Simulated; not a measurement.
Consider the ligand exchange at the In–C bond: `[Cl][In]([Cl])[CH]1BO1` + CH₃SH → `C[S][In]([Cl])[Cl]` + `B1CO1`.

Gas-phase electronic energies from the program, PBE0-D4/def2-TZVP geometries. CCSD(T)/CBS adds triple-zeta CCSD(T) − MP2 to the extrapolated MP2 energy (def2 sets, frozen cores). This one scheme is used for every species. DFT in def2-TZVPP. def2 core potentials past Kr. For In outer-core shells are correlated without core-valence functions, which leaves a few kJ/mol of doubt a bond. One conformer a species, not always the lowest.

`[Cl][In]([Cl])[CH]1BO1`:

Z-matrix (Å, degrees):
```
C
B 1 1.513
In 1 2.127 2 124.1
O 1 1.510 2 52.1 3 -98.2
H 1 1.088 2 119.7 3 165.8
H 2 1.181 1 157.9 3 -82.2
Cl 3 2.318 1 123.7 2 146.3
Cl 3 2.317 1 122.5 2 -30.7
```

CH₃SH:

Z-matrix (Å, degrees):
```
C
S 1 1.806
H 1 1.089 2 111.5
H 1 1.089 2 111.5 3 -123.8
H 1 1.090 2 106.2 3 118.1
H 2 1.342 1 97.1 3 61.9
```

`C[S][In]([Cl])[Cl]`:

Cartesian coordinates in Å:
```
C 1.184 -0.421 -0.846
S -0.471 0.160 -1.339
In -1.458 0.517 0.761
Cl -0.215 0.085 2.670
Cl -3.609 1.277 1.086
H 1.130 -1.342 -0.270
H 1.715 -0.616 -1.779
H 1.724 0.338 -0.284
```

`B1CO1`:

Cartesian coordinates in Å:
```
B 0.334 -0.361 -0.717
C -0.402 0.196 0.478
O 1.052 0.350 0.144
H 0.520 -0.942 -1.730
H -0.564 -0.382 1.383
H -0.940 1.139 0.441
```

| level | ΔE (kJ/mol) |
| --- | --- |
| B2PLYP | -97.1 |
| revPBE | -92.4 |
| CCSD/def2-TZVPP | -94.2 |
| SCS-MP2/def2-QZVPP | -98.1 |

What does CCSD(T)/CBS give? (An estimate is asked.)

The calculation gave: -98.5 kJ/mol. The listed levels differ from it by 1.4, 6.1, 4.3, 0.4 kJ/mol.

Largest T1 diagnostic among the species: 0.016.

From PBE to PBE0 (25 % exact exchange), in def2-TZVPP and without D4, ΔE moves by −3.8 kJ/mol. Leaving LDA and LC-ωPBE aside and taking each functional with its dispersion term where it has one, the values, not all of them listed here, spread over 9.4 kJ/mol, from BHLYP-D4 to revPBE-D4.

CCSD(T)/CBS has its own doubt, a few kJ/mol and more with outer-core shells, so smaller differences from it don't rank the levels.

Wall-clock times of runs on species here (6 to 8 atoms): revPBE-D4/def2-TZVPP single point (4 runs), 0.3 to 2.3 s each on 2 to 4 threads; LC-wPBE/def2-TZVPP single point (4 runs), 0.4 to 3.1 s each on 2 to 4 threads; PBE0-D4/def2-TZVPP single point (4 runs), 0.35 to 4.4 s each on 2 to 4 threads; CCSD(T)/def2-QZVPP single point, 14 s on 4 threads; PBE0-D4/def2-TZVP relaxation (4 runs), 2.7 to 99 s each on 2 to 4 threads; CCSD(T)/def2-TZVPP single point (4 runs), 1.4 s to 3.8 min each on 2 to 4 threads. They ran on various Arm Neoverse and Intel Xeon processors. The hosts were shared with other jobs. The program was a development build.
